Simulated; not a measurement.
Results of a calculation; reference values are marked as such.
Species: Tl12+. Configuration: [Xe] 4f(5/2: 6, 7/2: 7) 5d(3/2: 2, 5/2: 0) (not the ground configuration). Level of theory: Dirac Kohn-Sham, relativistic LDA (MacDonald-Vosko exchange, VWN5 correlation), spin-unpolarised, spherical densities, finite nucleus; Fermi nuclear charge, rms radius 5.4759 fm (a radial shooting solver on a logarithmic mesh with Libxc functionals).

Normalised radial functions P(r) = r R(r) (large component), r in bohr:

```
   r/bohr * 4f5/2, o 5p3/2, + 5d5/2 (the largest magnitude, 1.47, reaches the edge; | marks zero, & curves that meet)
0.0006217                             &
0.0009349                             &
 0.001406                             &
 0.002131                             &
 0.003205                             &
 0.004819                             &o
 0.007247                             &o
  0.01099                             & o
  0.01652                             &   o
  0.02484                             *+   o
  0.03736                             * +   o
  0.05664                             |*  o+
  0.08517                          o  |   *  +
   0.1281                    o        |      + *
   0.1926                          o +|                  *
    0.292                   +         |          o               *
   0.4391                      +      |      o                  *
   0.6603              o              |         +      *
   0.9929       o                     |     *              +
    1.505                    o        |*          +
    2.263                            o* +
    3.404                             &
```

4f5/2: eigenvalue -349.54 eV, 0 radial nodes, <r> = 0.451 bohr, 90 % of the charge inside 0.711 bohr. 5p3/2: eigenvalue -277.29 eV, 3 radial nodes at r = 0.0731, 0.208, 0.503 bohr, <r> = 0.943 bohr, 90 % of the charge inside 1.33 bohr. 5d5/2 (empty): eigenvalue -208.96 eV, 2 radial nodes at r = 0.188, 0.528 bohr, <r> = 1.08 bohr, 90 % of the charge inside 1.54 bohr.

The run behind this needed 0.21 s on one thread (processor not recorded).
